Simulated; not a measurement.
A set of 12 reactions (ligand exchange), with CCSD(T)/CBS values in kJ/mol:

```json
{"reaction": "`BC[O][AlH][Cl]` + `BN` → `B[NH][AlH][Cl]` + `BCO`", "ΔE": "62.8"}
{"reaction": "`[NH2][AlH][O][SiH2][SiH3]` + `CSS` → `CSS[SiH2][SiH3]` + `[NH2][AlH][OH]`", "ΔE": "41.9"}
{"reaction": "`O[SiH2]C(F)[TeH]` + `N=C(N)S` → `N=C(S)N[SiH2]O` + `FC[TeH]`", "ΔE": "-62.4"}
{"reaction": "`C[O][In]([CH3])[F]` + H–F → `[CH3][In]([F])[F]` + CH₃OH", "ΔE": "-27.9"}
{"reaction": "`B[SiH](C)B[SiH3]` + `NC[TeH]` → `BNC[TeH]` + `C[SiH2]B[SiH3]`", "ΔE": "-176.8"}
{"reaction": "`[CH3][Mg][F]` + CH₃OH → `C[O][Mg][F]` + CH₄", "ΔE": "-130.2"}
{"reaction": "`CB([SiH3])S` + `[CH3][AlH][SH]` → `[CH3][AlH][S][SiH3]` + `CBS`", "ΔE": "-75.6"}
{"reaction": "`[GeH3][SiH2][GeH3]` + H–F → `[F][GeH3]` + `[SiH3][GeH3]`", "ΔE": "-23.7"}
{"reaction": "`CBN([SiH3])[SiH3]` + `N[SiH](O)F` → `CBO[SiH](N)F` + `[SiH3]N[SiH3]`", "ΔE": "-19.1"}
{"reaction": "`O[SiH2]/C=C/[SiH3]` + `PS` → `O[SiH2]PS` + `C=C[SiH3]`", "ΔE": "-20.9"}
{"reaction": "`[F][AlH][F]` + `FCS` → `FC[S][AlH][F]` + H–F", "ΔE": "56.9"}
{"reaction": "`[OH][SnH3]` + CH₃NH₂ → `C[NH][SnH3]` + H₂O", "ΔE": "22.8"}
```

Isolated molecules relaxed with PBE0-D4/def2-TZVP; ΔE leaves out vibrations. CBS: MP2 limit from def2 TZ/QZ plus the TZ coupled-cluster correction, frozen cores. This one scheme is used for every species. DFT in def2-TZVPP. B3LYP here is the variant with VWN-RPA as its local correlation; programs differ in this. Elements past krypton have def2 core potentials. For Ge, In, Mg, Sn, Te outer-core shells are correlated without core-valence functions, which leaves a few kJ/mol of doubt a bond. Scalar relativity is left out up to krypton. One conformer a species, not always the lowest. Close contacts that the SMILES don't draw, and that count in the energies: H···Al 1.99 Å in `B[NH][AlH][Cl]`; O···B 1.68 Å in `BCO`; Al···F 1.96 Å in `FC[S][AlH][F]`.

Question: Give the mean, mean absolute and largest difference (level minus CCSD(T)/CBS, kJ/mol) for: PBE-D4, B3LYP-D4, ωB97X-V, ωB97M-V, B2PLYP, PBE, PBE0, B3LYP, HF/def2-TZVPP, SCS-MP2/def2-TZVPP, SCS-MP2/def2-QZVPP, HF/CBS(def2), MP2/CBS(def2), CCSD/CBS(def2). (Estimate.)

Answer: The calculation gave: 
| level | mean | mean absolute | largest |
| --- | --- | --- | --- |
| PBE-D4 | 1.4 | 7.4 | -12.1 |
| B3LYP-D4 | 1.0 | 6.5 | 18.4 |
| ωB97X-V | -0.7 | 5.0 | -15.7 |
| ωB97M-V | -1.1 | 4.3 | -12.4 |
| B2PLYP | -0.2 | 7.9 | -17.7 |
| PBE | 1.5 | 7.7 | 12.0 |
| PBE0 | 0.4 | 4.9 | -11.5 |
| B3LYP | 1.2 | 11.0 | 21.9 |
| HF/def2-TZVPP | -0.2 | 22.0 | 49.6 |
| SCS-MP2/def2-TZVPP | -1.6 | 6.2 | -16.9 |
| SCS-MP2/def2-QZVPP | -2.0 | 6.0 | -15.4 |
| HF/CBS(def2) | -0.6 | 23.5 | 50.4 |
| MP2/CBS(def2) | -2.5 | 3.6 | -9.1 |
| CCSD/CBS(def2) | 0.5 | 3.2 | 8.0 |

The largest T1 diagnostic in the set is 0.016, for `C[O][In]([CH3])[F]` (customary mark 0.02).

CCSD(T)/CBS is a level of theory with its own doubt, and the functionals carry their triple-zeta basis error, so these figures describe this set and don't rank the functionals.

Wall times of runs on species here (2 to 15 atoms): PBE-D4/def2-TZVPP single point (45 runs), 0.2 to 7 s each on 2 to 4 threads, plus one NVIDIA H100 GPU for 3 of the runs; B3LYP-D4/def2-TZVPP single point (45 runs), 0.25 to 9.5 s each on 2 to 4 threads, plus one NVIDIA H100 GPU for 3 of the runs; wB97X-V/def2-TZVPP single point (45 runs), 0.4 to 15 s each on 2 to 4 threads, plus one NVIDIA H100 GPU for 3 of the runs; MP2/def2-QZVPP single point (32 runs), 3.9 to 42 s each on 2 to 4 threads, plus one NVIDIA H100 GPU for 3 of the runs; PBE0-D4/def2-TZVP relaxation (45 runs), 0.76 s to 2.1 min each on 2 to 4 threads, plus one NVIDIA H100 GPU for 3 of the runs; PBE0-D4/def2-TZVP vibrational analysis (35 runs), 0.8 s to 3.5 min each on 2 to 4 threads, plus one NVIDIA H100 GPU for one of the runs. They ran on various AMD EPYC, Arm Neoverse and Intel Xeon processors (where recorded). Some hosts and some GPUs were shared with other jobs. The program was a development build.
